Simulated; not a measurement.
`BC(F)(F)F` + `FC1C=N1` → `BC1C=N1` + tetrafluoromethane at 700 K and 1 bar (formal exchange of groups at a B–C bond).

Gas-phase electronic energies from the program, PBE0-D4/def2-TZVP geometries. CCSD(T)/CBS adds triple-zeta CCSD(T) − MP2 to the extrapolated MP2 energy (def2 sets, frozen cores).

```json
{"species": "`BC(F)(F)F`", "CCSD(T)/CBS energy (Eh)": "-363.39214", "H − E (kJ/mol)": "149.0", "S (J/(mol·K))": "392.2"}
{"species": "`FC1C=N1`", "CCSD(T)/CBS energy (Eh)": "-231.70883", "H − E (kJ/mol)": "142.1", "S (J/(mol·K))": "326.3"}
{"species": "`BC1C=N1`", "CCSD(T)/CBS energy (Eh)": "-157.89968", "H − E (kJ/mol)": "201.1", "S (J/(mol·K))": "360.6"}
{"species": "`FC(F)(F)F`", "CCSD(T)/CBS energy (Eh)": "-437.22722", "H − E (kJ/mol)": "89.7", "S (J/(mol·K))": "326.8"}
```

H − E and S are ideal-gas, rigid-rotor, harmonic terms from PBE0-D4/def2-TZVP, for one conformer and one mirror image of each species. 1 Eh = 2625.50 kJ/mol, R = 8.31446 J/(mol·K).

Q: By hand: ΔE, ΔH, ΔS and ΔG.

A: ΔE = (-157.89968) + (-437.22722) − (-363.39214) − (-231.70883) = -0.02593 Eh = -68.1 kJ/mol. Δ(H − E) = 201.1 + 89.7 − 149.0 − 142.1 = -0.3, so ΔH = -68.4 kJ/mol. ΔS = 360.6 + 326.8 − 392.2 − 326.3 = -31.1 J/(mol·K). ΔG = -68.4 − 700 × (-31.1)/1000 = -46.6 kJ/mol.

Q: By hand: the equilibrium constant, and the temperature at which ΔG would vanish if ΔH and ΔS stayed fixed.

A: log₁₀ K = −ΔG/(RT ln 10) = 3.5. ΔG = 0 at ΔH/ΔS = 2199 K.

ΔH outweighs TΔS. A doubt of 5 kJ/mol in ΔE shifts log₁₀ K by 0.4 here. Other conformers and mirror images would add mixing entropy, several J/(mol·K) or more a flexible species. These are equilibria of isolated gas molecules and say nothing of rates. Largest T1 diagnostic: 0.013 (customary marks: 0.02 for closed shells, 0.045 for open ones).

Wall times of runs on species here (5 to 8 atoms): PBE0-D4/def2-TZVP relaxation (4 runs), 13 to 22 s each; PBE0-D4/def2-TZVP vibrational analysis (4 runs), 22 to 88 s each. They ran on 2 threads of Arm Neoverse V1 (where recorded). Some hosts were shared, so the times are rough. The program was a development build.
